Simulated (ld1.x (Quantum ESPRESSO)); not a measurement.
Pseudopotential generation for Cm (Z = 96): TM, PBE, scalar-relativistic.

ld1.x (Quantum ESPRESSO) 7.5 input, shortened:

```
&input
   title='Cm', zed=96., rel=1, dft='PBE', iswitch=3,
   config='[Rn] 5f7 6d1.5 7s1.5 7p0'
 /
 &inputp
   pseudotype=2, tm=.true., lloc=0,
   nlcc=.true., rcore=0.55
 /
4
6P  2  1   6.00   0.00  2.45  2.45  0.0
6D  3  2   1.50   0.00  2.50  2.50  0.0
5F  4  3   7.00   0.00  0.95  0.95  0.0
6S  1  0   2.00   0.00  1.70  1.70  0.0
 &test
   configts(1)='5f7 6s2 6p6 6d1.5 7s1.5 7p0'
 /
```

Occupied shells without a wave of their own: 7s. They enter only through the test configuration that unscreens the potential, and ld1.x also counts them in the model core charge.

Results:

| Quantity | Value |
| --- | --- |
| Cutoffs needed | 200 Ry and 230 Ry (the cutoffs (Ry, on a coarse ladder) from which the occupation-weighted sum of valence levels, in a spherical-Bessel basis at the reference potential, stays within 10 and 1 mRy of its value at 400 Ry) |
| Ghost test | no extra level below or beside the all-electron valence levels (p, d, f, s tested) (spherical-Bessel basis up to 400 Ry, 20 bohr box) |
| Largest excitation error | -1777 meV (all-electron minus pseudo) for 5f6 6s2 6p6 6d0 7s0 7p0, out of 7 test configurations |

ld1.x takes every shell without a wave as core, so the model core holds the 7s electrons as well and exchange and correlation see them twice. This cancels in the reference configuration, but the file is broken for other ones, and its errors say nothing about a proper core correction.

Generation and tests took about 4.2 s on one core of a shared server CPU.
